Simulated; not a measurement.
`C[SiH](O)[SiH2]O` + `N[SiH]([SiH3])Cl` → `C[SiH](N)O` + `O[SiH2][SiH]([SiH3])Cl`  (redistribution)

Program: an electronic-structure code. Geometries: PBE0-D4/def2-TZVP. ΔE: electronic, gas phase. CCSD(T)/CBS adds triple-zeta CCSD(T) − MP2 to the extrapolated MP2 energy (def2 sets, frozen cores). Functionals use def2-TZVPP. B3LYP here is the variant with VWN-RPA as its local correlation; programs differ in this. Each species was taken in one conformer, which may not be the lowest.

```
             level  ΔE (kJ/mol)  difference from CCSD(T)/CBS
            PBE-D4        -16.8                          3.1
         r2SCAN-D4        -19.2                          0.7
          B3LYP-D4        -17.0                          2.9
           ωB97X-V        -16.2                          3.7
            B2PLYP        -17.2                          2.7
               PBE        -16.2                          3.7
            r2SCAN        -19.0                          0.9
              PBE0        -17.6                          2.3
             B3LYP        -16.0                          3.9
     HF/def2-TZVPP        -18.1                          1.8
    MP2/def2-TZVPP        -19.1                          0.8
CCSD(T)/def2-TZVPP        -18.8                          1.1
     HF/def2-QZVPP        -18.6                          1.3
    MP2/def2-QZVPP        -19.9                          0.0
SCS-MP2/def2-QZVPP        -18.6                          1.3
     MP2/CBS(def2)        -20.2                         -0.3
       CCSD(T)/CBS        -19.9                            0
```

Largest T1 diagnostic among the species: 0.012.

CCSD(T)/CBS has its own doubt, a few kJ/mol and more with outer-core shells, so smaller differences from it don't rank the levels.

Wall times of runs on species here (10 to 13 atoms): PBE-D4/def2-TZVPP single point (4 runs), 3 to 4.1 s each; r2SCAN-D4/def2-TZVPP single point (4 runs), 5.5 to 8.5 s each; B3LYP-D4/def2-TZVPP single point (4 runs), 6 to 8.5 s each; MP2/def2-QZVPP single point (4 runs), 26 to 33 s each; PBE0-D4/def2-TZVP relaxation (4 runs), 35 to 71 s each; CCSD(T)/def2-TZVPP single point (4 runs), 2.3 to 4.4 min each. They ran on 2 to 4 threads of Arm Neoverse V2 (where recorded). Some hosts were shared, and the program was a development build.
